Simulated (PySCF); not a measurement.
Species: dipyrimidinyl-diphenyl diode `Sc1ccc(-c2ccc(-c3ncc(-c4ncc(S)cn4)cn3)cc2)cc1`, charge 0, multiplicity 1, gas phase. Level: CAM-B3LYP-D3(BJ)/def2-SVP // PBE-D3(BJ)/def2-SVP (PySCF).  1 Ha = 27.2114 eV.

```csv
state (all at the geometry of the parent),total energy (Ha)
"parent, N electrons",-1784.52520
N − 1 electrons,-1784.25506
N + 1 electrons,-1784.55779
```

The lowest singlet excitation (Tamm–Dancoff, same level and geometry) is 3.90 eV; the HOMO lies at -6.95 eV against the vacuum level. Excitations are Tamm–Dancoff values on a coarser integration grid. The basis has no diffuse functions, so Rydberg states are missing or too high.

Problem. Work out the vertical ionisation energy, the vertical electron affinity and the fundamental gap. How much is the lowest singlet exciton bound, and how far is −ε(HOMO) from the ionisation energy?

Solution. IE = E(N − 1) − E(N) = 0.27014 Ha = 7.35 eV. EA = E(N) − E(N + 1) = 0.03259 Ha = 0.89 eV. Both are measured against an electron at rest far away. Fundamental gap IE − EA = 6.46 eV. The basis has no diffuse functions, which puts the anion too high, so the affinity is too small and the gap too large. Exciton binding = fundamental gap − S1 = 6.46 − 3.90 = 2.56 eV for the lone molecule; screening in a film lowers it. IE − (−ε(HOMO)) = 7.35 − 6.95 = 0.40 eV, which is zero for the exact functional.
